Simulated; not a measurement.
Reactions of `[OH][Zn][O][SiH3]`.

Gas-phase electronic energies from the program, PBE0-D4/def2-TZVP geometries. CCSD(T)/CBS adds triple-zeta CCSD(T) − MP2 to the extrapolated MP2 energy (def2 sets, frozen cores). Scalar relativity is left out up to krypton. One conformer a species, not always the lowest.

**Question.** Order these by ΔE at CCSD(T)/CBS, lowest first. (An estimate is asked.)
A. `[OH][Zn][O][SiH3]` + `CC(O)Cl` → `OC([SiH3])Cl` + `C[O][Zn][OH]`
B. `[OH][Zn][O][SiH3]` + `C[SiH2]C=O` → `O=C[SiH2][Zn][OH]` + `CO[SiH3]`
C. `[OH][Zn][O][SiH3]` + `[SiH3]BO[SiH3]` → `[SiH3][O][Zn][O][SiH3]` + `OB[SiH3]`
D. `[OH][Zn][O][SiH3]` + `N[SiH2]CCl` → `[OH][Zn][CH2]Cl` + `N[SiH2]O[SiH3]`
E. `[OH][Zn][O][SiH3]` + `N[SiH2][SiH](N)O` → `[SiH3][O][ZnH]` + `N[SiH2][Si](N)(O)O`

**Answer.** E (-93.4 kJ/mol), D (-54.2 kJ/mol), C (-25.1 kJ/mol), B (+119.6 kJ/mol), A (+214.1 kJ/mol).

Largest T1 diagnostic: 0.017, for `O=C[SiH2][Zn][OH]`.

Wall times of runs on species here: PBE0-D4/def2-TZVP vibrational analysis (14 runs), 38 s to 3.3 min each. They ran on 2 to 4 threads of various AMD EPYC, Arm Neoverse and Intel Xeon processors (where recorded), plus one NVIDIA H100 GPU for one of the runs. Some shared hosts and GPUs; development build.
